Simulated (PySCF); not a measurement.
Species: C6H6FN.
Atom-mapped SMILES: `[NH2:1][c:2]1[cH:3][cH:4][cH:5][c:6]([F:7])[cH:8]1` (hydrogens: H9, H10 on N1; H11 on C3; H12 on C4; H13 on C5; H14 on C8)

The same species was optimised twice, with GFN2-xTB and with PBE0-D3(BJ)/def2-SVP (PySCF), and the same property calculations (PySCF, gas phase) were run on both structures.

```
  coordinate  GFN2-xTB  PBE0-D3(BJ)/def2-SVP  change
   C6–F7 (Å)     1.353                 1.334  -0.019
   C2–C3 (Å)     1.397                 1.408  +0.011
   C3–C4 (Å)     1.380                 1.390  +0.010
   C2–C8 (Å)     1.395                 1.405  +0.010
   C4–C5 (Å)     1.385                 1.394  +0.009
   C6–C8 (Å)     1.379                 1.387  +0.008
   C5–C6 (Å)     1.382                 1.389  +0.007
   N1–C2 (Å)     1.375                 1.376  +0.001
C3–C4–C5 (°)     120.9                 121.4    +0.5
C4–C5–C6 (°)     117.9                 117.4    -0.5
C2–C8–C6 (°)     119.1                 119.6    +0.5
C3–C2–C8 (°)     118.8                 118.4    -0.4
N1–C2–C3 (°)     120.7                 121.0    +0.3
F7–C6–C8 (°)     118.4                 118.1    -0.3
C5–C6–F7 (°)     119.0                 119.2    +0.2
C2–C3–C4 (°)     120.6                 120.5    -0.1
```

Rotational constants: A = 3763, B = 1805, C = 1221 MHz (GFN2-xTB) against A = 3730, B = 1798, C = 1214 MHz (PBE0-D3(BJ)/def2-SVP).

On the GFN2-xTB structure: HOMO (eV) -6.12 [PBE0/pcSseg-1]; LUMO (eV) -0.10 [PBE0/pcSseg-1]; dipole (D) 2.98 [PBE0/pcSseg-1]; GIAO shielding of N1 (ppm) 190.0 [PBE0/pcSseg-1]; GIAO shielding of C2 (ppm) 33.2 [PBE0/pcSseg-1]; GIAO shielding of C3 (ppm) 75.2 [PBE0/pcSseg-1]; GIAO shielding of C4 (ppm) 50.5 [PBE0/pcSseg-1]; GIAO shielding of C5 (ppm) 78.0 [PBE0/pcSseg-1]; GIAO shielding of C6 (ppm) 12.4 [PBE0/pcSseg-1]; GIAO shielding of F7 (ppm) 287.1 [PBE0/pcSseg-1]; GIAO shielding of C8 (ppm) 83.1 [PBE0/pcSseg-1].

Q: What do these properties become on the PBE0-D3(BJ)/def2-SVP structure?

A: 
```csv
property,level,on GFN2-xTB,on PBE0-D3(BJ)/def2-SVP,change
HOMO (eV),PBE0/pcSseg-1,-6.12,-6.11,+0.01
LUMO (eV),PBE0/pcSseg-1,-0.10,-0.12,-0.02
dipole (D),PBE0/pcSseg-1,2.98,2.88,-0.10
"energy, GFN2-xTB geometry as zero (kcal/mol)",PBE0/pcSseg-1,0.0,-0.2,-0.2
GIAO shielding of N1 (ppm),PBE0/pcSseg-1,190.0,188.4,-1.6
GIAO shielding of C2 (ppm),PBE0/pcSseg-1,33.2,31.3,-1.9
GIAO shielding of C3 (ppm),PBE0/pcSseg-1,75.2,73.0,-2.2
GIAO shielding of C4 (ppm),PBE0/pcSseg-1,50.5,48.1,-2.4
GIAO shielding of C5 (ppm),PBE0/pcSseg-1,78.0,76.2,-1.8
GIAO shielding of C6 (ppm),PBE0/pcSseg-1,12.4,12.5,+0.1
GIAO shielding of F7 (ppm),PBE0/pcSseg-1,287.1,288.6,+1.5
GIAO shielding of C8 (ppm),PBE0/pcSseg-1,83.1,81.1,-2.0
```

The heavy atoms differ by 0.012 Å rms after alignment. Among bonds between heavy atoms C6–F7 changes most (-0.019 Å). Changes are differences of the printed values. Neither structure is proved a minimum here.

Shape of the structure used: `[NH2:1][c:2]1[cH:3][cH:4][cH:5][c:6]([F:7])[cH:8]1`: H–N1–C2–C3 21°, H–N1–C2–C3 161°.

Wall time of the runs with 14 atoms in the input: PBE0/pcSseg-1 NMR shielding (2 runs), 19 to 20 s each; PBE0-D3(BJ)/def2-SVP geometry optimisation, 43 s. They ran on one thread (processor not recorded). The times give a sense of scale, and aren't a controlled comparison.
